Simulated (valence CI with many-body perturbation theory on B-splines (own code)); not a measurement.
# Forbidden lines of Db71+

Computed by relativistic CI+MBPT: six valence electrons over a frozen Dirac-Fock core [Ar] 3d10, a basis of 9 s, 9 p, 8 d, 6 f, 3 g, 1 h functions for each j, with the one-electron correlation potential Σ1, the two-electron term Σ2, the three-electron term Σ3, Breit, model QED; selected CI, second order for the rest, scaled by the run's own slope (own B-spline code, finite nucleus).

The last digits are not significant, and no measured levels were compared; by estimate large intervals hold to a few tenths of a per cent, small ones and those within an open d or f shell to about a per cent. Among the levels kept, up to 690 cm⁻¹ of a level comes from second order outside the variational space, and about a tenth of that is noise between levels of different J, which matters for small intervals.

Lines 1 to 17 of 17 in falling wavelength, among levels below 69.914 Ry, chosen from the decays that carry over 1 % of a level's rate. Wavelengths and rates use the calculated energies. Electric multipoles are in the length gauge with retardation, E1 and E2 with the static RPA response of the core. M1 uses the relativistic operator with retardation. S is in atomic units (e²a₀⁴ for E2 and M2, e²a₀⁶ for E3), for M1 in squared Bohr magnetons. Weak lines are less certain than strong ones. Lines between different terms over intervals too small for the method are left out, as are lines whose strength nearly cancels. The highest levels of a list are the least certain.

Levels are named by their leading jj configuration (3d3/2^4 stands for four electrons in 3d with j = 3/2), which in mixed levels can hold well under half, so a name can repeat and another be missing. Letters in brackets count levels of one name in rising energy.

| λ vac (nm) | Upper | Lower | Type | A (s⁻¹) | S (a.u.) |
| --- | --- | --- | --- | --- | --- |
| 244.6 | (4s^2 4p1/2^2 4p3/2 4d3/2) J=0 | (4s^2 4p1/2^2 4p3/2 4d3/2) J=2 | E2 | 4.95e-02 | 3.87e-03 |
| 84.59 | (4s^2 4p1/2^2 4p3/2^2) J=0 | (4s^2 4p1/2^2 4p3/2^2) J=2 | E2 | 1.14e+01 | 4.41e-03 |
| 10.54 | (4s^2 4p1/2^2 4p3/2 4d5/2) J=4 | (4s^2 4p1/2^2 4p3/2 4d3/2) J=3 | M1 | 9.52e+06 | 3.72e+00 |
| 4.502 | (4s^2 4p1/2^2 4p3/2 4d3/2) J=0 | (4s^2 4p1/2^2 4p3/2^2) J=2 | M2 | 5.85e-02 | 9.66e-12 |
| 3.139 | (4s^2 4p1/2^2 4p3/2 4d5/2) J=4 | (4s^2 4p1/2^2 4p3/2^2) J=2 | M2 | 1.42e+05 | 3.49e-05 |
| 1.981 | (4s^2 4p1/2 4p3/2^3) J=1 | (4s^2 4p1/2^2 4p3/2^2) J=0 | M1 | 6.97e+08 | 6.03e-01 |
| 1.981 | (4s^2 4p1/2 4p3/2^2 4d3/2) J=2 [a] | (4s^2 4p1/2^2 4p3/2 4d3/2) J=3 | M1 | 2.62e+08 | 3.78e-01 |
| 1.975 | (4s^2 4p1/2 4p3/2^2 4d3/2) J=0 | (4s^2 4p1/2^2 4p3/2 4d3/2) J=1 | M1 | 2.12e+09 | 6.06e-01 |
| 1.962 | (4s^2 4p1/2 4p3/2^3) J=2 | (4s^2 4p1/2^2 4p3/2^2) J=0 | E2 | 1.07e+08 | 1.40e-03 |
| 1.959 | (4s^2 4p1/2 4p3/2^2 4d3/2) J=2 [a] | (4s^2 4p1/2^2 4p3/2 4d3/2) J=2 | M1 | 1.13e+09 | 1.57e+00 |
| 1.945 | (4s^2 4p1/2 4p3/2^2 4d3/2) J=4 | (4s^2 4p1/2^2 4p3/2 4d3/2) J=3 | M1 | 3.54e+08 | 8.70e-01 |
| 1.945 | (4s^2 4p1/2 4p3/2^2 4d3/2) J=4 | (4s^2 4p1/2^2 4p3/2 4d3/2) J=3 | E2 | 3.02e+08 | 6.75e-03 |
| 1.936 | (4s^2 4p1/2 4p3/2^3) J=1 | (4s^2 4p1/2^2 4p3/2^2) J=2 | M1 | 1.84e+09 | 1.49e+00 |
| 1.936 | (4s^2 4p1/2 4p3/2^3) J=1 | (4s^2 4p1/2^2 4p3/2^2) J=2 | E2 | 3.20e+08 | 2.33e-03 |
| 1.924 | (4s^2 4p1/2 4p3/2^2 4d3/2) J=4 | (4s^2 4p1/2^2 4p3/2 4d3/2) J=2 | E2 | 1.32e+08 | 2.79e-03 |
| 1.918 | (4s^2 4p1/2 4p3/2^3) J=2 | (4s^2 4p1/2^2 4p3/2^2) J=2 | M1 | 1.10e+09 | 1.44e+00 |
| 1.918 | (4s^2 4p1/2 4p3/2^3) J=2 | (4s^2 4p1/2^2 4p3/2^2) J=2 | E2 | 4.28e+08 | 4.96e-03 |

Cost: the run behind this needed 11 min on one thread of Intel Xeon at 2.3 GHz. The host was shared, so the time is rough.
